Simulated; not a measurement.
Species: Kr+. Configuration: [Ar] 3d10 4s2 4p5 (the NIST ground configuration).

Method: Dirac Kohn-Sham, PBEsol, spin-unpolarised, spherical densities, finite nucleus; open shells are shared between the two j in proportion to 2j + 1; Fermi nuclear charge, rms radius 4.1884 fm; computed with a radial shooting solver on a logarithmic mesh with Libxc functionals.

Energy parts (Ry):
| part | energy |
|---|---|
| total | -5576.28785 |
| kinetic | 5725.89133 |
| electron-nucleus | -13448.24579 |
| Hartree | 2334.90210 |
| exchange-correlation | -188.83549 |

Orbitals (lengths in bohr, moments of r in powers of bohr; <r^-3> diverges for s and p1/2):
| orbital | occ. | eigenvalue (Ry) | <r> | <r^-3> | small-component weight |
|---|---|---|---|---|---|
| 1s1/2 | 2 | -1040.360 | 0.04151 | - | 1.71e-02 |
| 2s1/2 | 2 | -137.7487 | 0.1833 | - | 3.39e-03 |
| 2p1/2 | 2 | -124.5982 | 0.1574 | - | 3.39e-03 |
| 2p3/2 | 4 | -120.6462 | 0.1614 | 1427 | 3.30e-03 |
| 3s1/2 | 2 | -20.23408 | 0.5305 | - | 8.29e-04 |
| 3p1/2 | 2 | -15.59170 | 0.5337 | - | 7.78e-04 |
| 3p3/2 | 4 | -15.00976 | 0.5442 | 212.1 | 7.55e-04 |
| 3d3/2 | 4 | -6.91121 | 0.5533 | 27.62 | 6.37e-04 |
| 3d5/2 | 6 | -6.81538 | 0.5572 | 26.66 | 6.30e-04 |
| 4s1/2 | 2 | -2.49670 | 1.537 | - | 1.37e-04 |
| 4p1/2 | 1.66667 | -1.47233 | 1.802 | - | 1.01e-04 |
| 4p3/2 | 3.33333 | -1.41920 | 1.839 | 19.41 | 9.72e-05 |

The highest occupied level is 4p3/2 at -19.309 eV. The electron density at the nucleus is 4.933e+04 e/bohr^3. Summed over all electrons, <r^2> = 31.48 bohr^2, which gives a Langevin (diamagnetic) susceptibility term of -24.9 x 10^-6 cm^3/mol. For comparison, the ionisation energy in NIST's Atomic Spectra Database is 24.360 eV (measured). In exact Kohn-Sham theory the highest level is minus the ionisation energy, but local and semilocal functionals leave it too shallow, through self-interaction and a potential that decays too fast; potentials with the right tail come closer. The density falls to 0.001 e/bohr^3 at r = 3.72 bohr.

Beside tabulated values, note that spin-unpolarised runs miss the spin-polarisation part of the exchange energy of open shells.

Cost: the run behind this took 0.08 s (wall time) on one thread (processor not recorded).
